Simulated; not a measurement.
Calculated with an electronic-structure code (gas phase, PBE0-D4/def2-TZVP geometries, no zero-point term in ΔE). CBS: MP2 limit from def2 TZ/QZ plus the TZ coupled-cluster correction, frozen cores. Functionals use def2-TZVPP. One conformer a species, not always the lowest.

Reaction (substitution at a C–Si bond): `C[SiH](Cl)S[SiH2]Cl` + `N[Si](O)(F)Cl` → `CN[Si](O)(F)Cl` + `Cl[SiH2]S[SiH2]Cl`

`C[SiH](Cl)S[SiH2]Cl`:

Z-matrix (Å, degrees):
```
C
Si 1 1.852
H 1 1.092 2 110.0
H 1 1.093 2 110.1 3 -119.7
H 1 1.092 2 110.7 3 120.1
Cl 2 2.059 1 110.0 3 -60.3
S 2 2.138 1 107.0 3 179.4
H 2 1.478 1 112.9 3 58.1
Si 7 2.125 2 101.4 1 170.9
Cl 9 2.052 7 112.2 2 54.8
H 9 1.476 7 111.7 2 -65.4
H 9 1.478 7 105.4 2 172.9
```

`N[Si](O)(F)Cl`:

Z-matrix (Å, degrees):
```
Si
O 1 1.622
F 1 1.583 2 103.4
N 1 1.687 2 111.9 3 124.3
Cl 1 2.038 2 113.3 3 -115.0
H 2 0.958 1 117.0 3 -178.2
H 4 1.006 1 120.7 2 156.7
H 4 1.007 1 120.9 2 -52.9
```

`CN[Si](O)(F)Cl`:

Cartesian coordinates in Å:
```
C -0.518 0.752 1.248
N -0.576 0.499 -0.180
Si 0.560 -0.421 -1.021
O 0.690 -1.930 -0.437
F 0.088 -0.402 -2.536
Cl 2.467 0.293 -0.977
H -0.019 -0.081 1.747
H 0.034 1.665 1.497
H -1.523 0.830 1.669
H -1.071 1.205 -0.702
H -0.133 -2.408 -0.308
```

`Cl[SiH2]S[SiH2]Cl`:

Cartesian coordinates in Å:
```
Cl 0.087 -1.839 1.646
Si -0.522 -1.535 -0.289
S 0.717 -0.131 -1.302
Si 0.653 1.511 0.052
Cl -1.272 2.057 0.505
H -0.376 -2.798 -1.042
H -1.926 -1.080 -0.239
H 1.325 1.187 1.326
H 1.315 2.626 -0.656
```

| species | r2SCAN energy (Eh) |
| --- | --- |
| `C[SiH](Cl)S[SiH2]Cl` | -1939.38710 |
| `N[Si](O)(F)Cl` | -981.51048 |
| `CN[Si](O)(F)Cl` | -1020.79781 |
| `Cl[SiH2]S[SiH2]Cl` | -1900.06228 |

**Question.** Work out ΔE.

**Answer.** ΔE = (-1020.79781) + (-1900.06228) − (-1939.38710) − (-981.51048) = 0.03749 Eh = +23.5 kcal/mol. CCSD(T)/CBS gives +23.0 kcal/mol.

Largest T1 diagnostic among the species: 0.010.

In def2-TZVPP, CCSD(T) changes the Hartree–Fock value by +1.8 kcal/mol (the triples alone add +0.2 kcal/mol) and MP2 changes it by +3.2 kcal/mol.

Wall times of runs on species here (8 to 12 atoms): PBE0-D4/def2-TZVPP single point (4 runs), 2 to 8 s each on 2 to 4 threads, plus one NVIDIA H100 GPU for one of the runs; PBE0-D4/def2-TZVP relaxation (4 runs), 10 to 59 s each on 2 to 4 threads, plus one NVIDIA H100 GPU for 2 of the runs; CCSD(T)/def2-TZVPP single point (4 runs), 3.4 s to 4.9 min each on 2 to 4 threads, plus one NVIDIA H100 GPU for 2 of the runs; PBE0-D4/def2-TZVP vibrational analysis, 2 min on 4 threads. They ran on various AMD EPYC and Arm Neoverse processors. The hosts and some GPUs were shared, so the times are rough. The program was a development build.
